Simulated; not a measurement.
The numbers below are computed, except where a source is named.
Species: Hf VIII. Configuration: [Xe] 4f(5/2: 5, 7/2: 6) (not the ground configuration).

Code: a radial shooting solver on a logarithmic mesh with Libxc functionals. Model: Dirac Kohn-Sham, relativistic LDA (MacDonald-Vosko exchange, VWN5 correlation), spin-unpolarised, spherical densities, finite nucleus; Fermi nuclear charge, rms radius 5.347 fm.

Energy parts (eV):
part                       energy
total                  -409394.32
kinetic                 456166.63
electron-nucleus      -1011105.55
Hartree                 152813.68
exchange-correlation     -7269.08

Orbitals (lengths in bohr, moments of r in powers of bohr):
orbital  occ.  eigenvalue (eV)      <r^2>      <r>  <1/r>       <r^4>
1s1/2       2        -64854.42  0.0004995  0.01907  83.39   6.736e-07
2s1/2       2        -11202.75   0.007641  0.08009  20.22   0.0001017
2p1/2       2        -10716.88   0.005469  0.06635  20.20  0.00006145
2p3/2       4        -9540.199   0.006672  0.07404  17.18  0.00008727
3s1/2       2        -2652.387    0.05003   0.2089  7.422    0.003784
3p1/2       2        -2434.674    0.04597   0.1987  7.343    0.003348
3p3/2       4        -2182.355    0.05262   0.2130  6.564    0.004343
3d3/2       4        -1810.349    0.04093   0.1866  6.460    0.002972
3d5/2       6        -1755.035    0.04277   0.1911  6.273    0.003219
4s1/2       2        -631.8498     0.2466   0.4672  3.135     0.08822
4p1/2       2        -542.1114     0.2544   0.4726  3.030     0.09637
4p3/2       4        -483.1631     0.2895   0.5045  2.759      0.1247
4d3/2       4        -334.4390     0.3147   0.5213  2.553      0.1586
4d5/2       6        -323.4243     0.3277   0.5321  2.488      0.1718
4f5/2       5        -137.2139     0.4370   0.5978  2.078      0.3991
4f7/2       6        -135.1830     0.4474   0.6048  2.053      0.4183
5s1/2       2        -169.5924      1.254    1.059  1.279       2.236
5p1/2       2        -140.9878      1.451    1.137  1.177       3.042
5p3/2       4        -130.5159      1.640    1.210  1.090       3.868

The highest occupied level is 5p3/2 at -130.52 eV. The density falls to 0.001 e/bohr^3 at r = 2.57 bohr. The electron density at the nucleus is 1.192e+06 e/bohr^3. Summed over all electrons, <r^2> = 23.10 bohr^2, which gives a Langevin (diamagnetic) susceptibility term of -18.3 x 10^-6 cm^3/mol.

Run time: the calculation behind this needed 0.15 s of wall time on one thread (processor not recorded).
